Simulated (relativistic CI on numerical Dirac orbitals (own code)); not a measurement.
**What each ingredient does to the levels of At44+**

Base calculation: Dirac-Coulomb-Breit CI, separate exchange-only KLI orbitals for each configuration, QED by a radiative potential, unscaled Slater integrals.

CI space (outside the closed core [Ar] 3d10): 4s2 4p6 4d5, 4s2 4p6 4d4 4f, 4s2 4p5 4d6, 4s 4p6 4d5 4f, 4p6 4d7, 4p5 4d8, 4s2 4p6 4d3 5s2, 4s2 4p6 4d2 4f 5s2, 4s 4p6 4d3 4f 5s2. Double excitations out of closed p, d and f shells are left out; levels of such configurations are missing from the list, as are those of other unlisted configurations, and high levels can miss mixing partners.

Variants: (1) P86 correlation estimate; (2) only the first 3 configurations. Shifts of the energy above 4s2 4p6 4d5 2D_5/2, in cm⁻¹, for the lowest level and the first level of each name with at least 55 % of one term (blank where a level changes its place among those of its configuration and J or its character, or is not in the variant):

| Level | Base | Δ(1) | Δ(2) |
| --- | --- | --- | --- |
| 4s2 4p6 4d5 2D_5/2 | 0 | 0 | 0 |
| 4s2 4p6 4d5 2D_3/2 | 426001 | 0 | +532 |
| 4s2 4p6 4d5 4G_9/2 | 589648 | 0 | -575 |
| 4s2 4p6 4d5 4D_1/2 | 605211 | 0 | -558 |
| 4s2 4p6 4d5 2I_13/2 | 606396 | 0 | -591 |
| 4s2 4p6 4d5 2G_7/2 | 651376 | 0 | -589 |
| 4s2 4p6 4d5 4F_5/2 | 655379 | 0 | +103 |
| 4s2 4p6 4d5 2P_3/2 | 778575 | 0 | +179 |
| 4s2 4p5 4d6 4H°_13/2 | 2186715 | +2354 | +7261 |

At this charge energies of transitions that change n are usually good to better than 1 %, and those within a shell (Δn = 0) to a few per cent.

Ionisation energy from the two ground configurations alone: base 2266.41 eV; P86 correlation estimate 2268.56 eV. The NIST ASD value (theoretical) is 2266 eV.

LS names give the leading component of a level, which can be under half, so a name can repeat, a term be missing and a line seem to break the LS rules.

Time and hardware: 3 timed runs behind this needed 0.28 to 1.1 s of wall time each, on one thread of Arm Neoverse V2. The hosts were shared with other jobs, which can slow a run.
